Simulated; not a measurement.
Starting geometry of a relaxation: [OH3]+, start shape: T-shaped.

```xyz
4

O     -0.2387     0.0000     0.0000
H     -0.2387     0.0000     0.9548
H     -0.2387     0.0000    -0.9548
H      0.7161     0.0000     0.0000
```
Charge +1, spin multiplicity 1.

Problem. What does the optimisation end at, by frozen-core CCSD(T)/def2-TZVP, restricted as run?

Solution. After 11 energy evaluations the energy has fallen by 42.2 kcal/mol and the intended bonds are there, in a shape that is pyramidal, angles summing to 337°. The end point (C3v): minimum.

Final distances O1–H2 0.981 Å, O1–H3 0.981 Å, O1–H4 0.981 Å; angles at O1 112, 112, 112°.

The run left the plane of its flat start without a push: numerical noise or an electronic solution of lower symmetry broke it. Bonds are judged by distance (1.2 times the sum of covalent radii, 1.32 for bridging hydrogen, 1.5 where pieces are held stiffly; atoms across a flat four-ring of two O, N, S or halogen bridges, and doubly bridged s-block atoms, are not joined).
